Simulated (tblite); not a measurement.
A tight-binding relaxation on `C=[C]([GaH][O]C)c1ccco1`.

Computed with GFN2-xTB geometry optimisation, gas phase (tblite 0.8.0). Start geometry: from a force field or distance geometry. The command runs a driver script over a list of jobs; the input below is this job's line of settings and its coordinates in Å.

Command:
```bash
OMP_NUM_THREADS=1 python probes_run.py task.json out
```

Input:
```
{"job": {"kind": "relax", "xc": "GFN2-xTB", "basis": "xTB"}, "charge": 0, "multiplicity": 1}
C     -0.253400    -2.765600     0.172600
C      0.024400    -1.473600     0.025100
Ga     2.062000    -0.781300    -0.308400
O      1.918400     0.970400    -0.483800
C      2.866300     1.977300    -0.508000
C     -0.982500    -0.424000     0.099400
C     -2.314800    -0.688000     0.313100
C     -2.948500     0.538800     0.322100
C     -1.969400     1.489300     0.104400
O     -0.835800     0.870400    -0.012000
H     -1.263100    -3.132800     0.344500
H      0.549800    -3.470100     0.109600
H      2.716700    -1.516600    -1.639700
H      2.571700     2.841500     0.120500
H      2.973600     2.378800    -1.551300
H      3.834700     1.609200    -0.078000
H     -2.725100    -1.679500     0.454300
H     -4.024600     0.713900     0.459300
H     -2.210300     2.551100     0.064200
```

Output:
```
step      E/eV     max force
  0    -784.58881    3.440
  1    -784.90209    1.940
  2    -785.02380    1.681
  3    -785.25720    1.264
  4    -785.35456    1.067
  5    -785.46190    0.687
  6    -785.50014    0.681
  7    -785.55434    0.489
  8    -785.58617    0.406
  9    -785.60942    0.331
... (119 lines left out)
129    -785.92054    0.029
130    -785.92066    0.022
131    -785.92076    0.026
132    -785.92085    0.023
133    -785.92091    0.020
134    -785.92096    0.017
135    -785.92100    0.014
136    -785.92105    0.012
137    -785.92107    0.012
138    -785.92108    0.009
```

«max force» is the largest atomic force in eV/Å.

Question: From which step on does the largest force stay under 0.1 eV/Å, and how much energy is left to gain from there?

Answer: From step 76 (0.086 eV/Å), 18.2 meV above the end.

Summary of the converged run: energy lowered by 30.7 kcal/mol over 138 steps; largest atomic force 0.009 eV/Å at the end.

Question: Give the final coordinates.

Answer: 0.570 Å rms from the input after alignment:
```
atom  x, y, z in Å
C1    -0.2253   -2.9979    0.0609
C2    -0.0484   -1.6879   -0.0926
Ga3    1.7080   -0.8351   -0.6997
O4     2.4487    0.7197   -0.6349
C5     2.4681    2.1044   -0.3819
C6    -1.0315   -0.6521    0.0785
C7    -2.3296   -0.5382    0.5050
C8    -2.6648    0.8305    0.3915
C9    -1.5567    1.4575   -0.0927
O10   -0.5668    0.5744   -0.2838
H11   -1.1716   -3.4325    0.3502
H12    0.5948   -3.6810   -0.1097
H13    2.8477   -1.7177   -1.2879
H14    1.5844    2.4257    0.1765
H15    2.5029    2.6502   -1.3289
H16    3.3603    2.3487    0.2017
H17   -2.9627   -1.3288    0.8527
H18   -3.6038    1.2842    0.6359
H19   -1.3636    2.4852   -0.3330
```

Question: Estimate the wall time. Hardware: an Arm Neoverse N1 with one thread, shared host with 64 logical CPUs at a one-minute load of 61.

Answer: About 2.1 s.
Labels such as C1 count atoms from 1, the log's own numbers from 0.
